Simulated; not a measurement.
Consider the formal hydrolysis of the Si–F bond: `CN([SiH3])[SiH2]F` + H₂O → `CN([SiH3])[SiH2]O` + H–F.

Gas-phase electronic energies from the program, PBE0-D4/def2-TZVP geometries. CBS: MP2 limit from def2 TZ/QZ plus the TZ coupled-cluster correction, frozen cores. This one scheme is used for every species. DFT in def2-TZVPP. B3LYP here is the variant with VWN-RPA as its local correlation; programs differ in this. One conformer a species, not always the lowest.

`CN([SiH3])[SiH2]F`:

Cartesian coordinates in Å:
```
C 0.645 1.286 0.479
N -0.046 0.072 0.039
Si 0.157 -1.323 1.048
Si -0.828 0.069 -1.476
F 0.195 -0.086 -2.701
H 0.286 2.157 -0.076
H 1.727 1.217 0.332
H 0.457 1.476 1.541
H -0.342 -1.025 2.418
H 1.594 -1.696 1.168
H -0.605 -2.446 0.450
H -1.753 -1.082 -1.540
H -1.487 1.381 -1.680
```

H₂O:

Z-matrix (Å, degrees):
```
O
H 1 0.960
H 1 0.960 2 105.1
```

`CN([SiH3])[SiH2]O`:

```xyz
14

C     0.116   -0.866   -1.301
N     0.263   -0.095   -0.069
Si    0.944   -0.941    1.278
Si   -0.410    1.483    0.025
O    -2.004    1.565    0.438
H    -0.094   -0.204   -2.146
H    -0.695   -1.601   -1.239
H     1.038   -1.407   -1.538
H     2.298   -1.451    0.920
H     1.031   -0.005    2.425
H     0.118   -2.122    1.659
H     0.284    2.222    1.099
H    -0.234    2.087   -1.325
H    -2.656    1.334   -0.224
```

H–F:

Cartesian coordinates in Å:
```
F 0.133 0.421 0.130
H -0.133 -0.421 -0.130
```

```
             level  ΔE (kcal/mol)  difference from CCSD(T)/CBS
           PBE0-D4           11.1                         -0.6
          B3LYP-D4           11.8                          0.1
           ωB97X-V           12.0                          0.3
              PBE0           11.5                         -0.2
    MP2/def2-TZVPP           10.9                         -0.8
SCS-MP2/def2-TZVPP           11.6                         -0.1
     HF/def2-QZVPP           13.8                          2.1
    MP2/def2-QZVPP           11.3                         -0.4
      HF/CBS(def2)           13.8                          2.1
    CCSD/CBS(def2)           12.1                          0.4
       CCSD(T)/CBS           11.7                            0
```

Largest T1 diagnostic among the species: 0.011.

The D4 term adds −0.9 kcal/mol with B3LYP and −0.5 kcal/mol with PBE0; it sums over pairs of atoms, weighted by their polarisabilities, and B3LYP, whose exchange is more repulsive, gets the larger term. In def2-TZVPP, CCSD(T) changes the Hartree–Fock value by −2.1 kcal/mol (the triples alone add −0.3 kcal/mol) and MP2 changes it by −2.5 kcal/mol.

CCSD(T)/CBS has its own doubt, a few kJ/mol and more with outer-core shells, so smaller differences from it don't rank the levels.

Wall-clock times of runs on species here (2 to 14 atoms): PBE0-D4/def2-TZVP vibrational analysis (2 runs), 0.8 to 1.2 s each on 2 threads; CCSD(T)/def2-QZVPP single point (2 runs), 0.75 to 1.4 s each on 2 threads; B3LYP-D4/def2-TZVPP single point (4 runs), 0.25 to 10 s each on 2 to 4 threads, plus one NVIDIA H100 GPU for one of the runs; wB97X-V/def2-TZVPP single point (4 runs), 0.4 to 9.5 s each on 2 to 4 threads, plus one NVIDIA H100 GPU for one of the runs; PBE0-D4/def2-TZVP relaxation (4 runs), 0.76 s to 1.9 min each on 2 to 4 threads, plus one NVIDIA H100 GPU for one of the runs; MP2/def2-QZVPP single point (2 runs), 13 to 22 s each on 2 to 4 threads, plus one NVIDIA H100 GPU for one of the runs. They ran on AMD EPYC 7R13 or Intel Xeon Platinum 8581C (where recorded). Some hosts and some GPUs were shared with other jobs. The program was a development build.
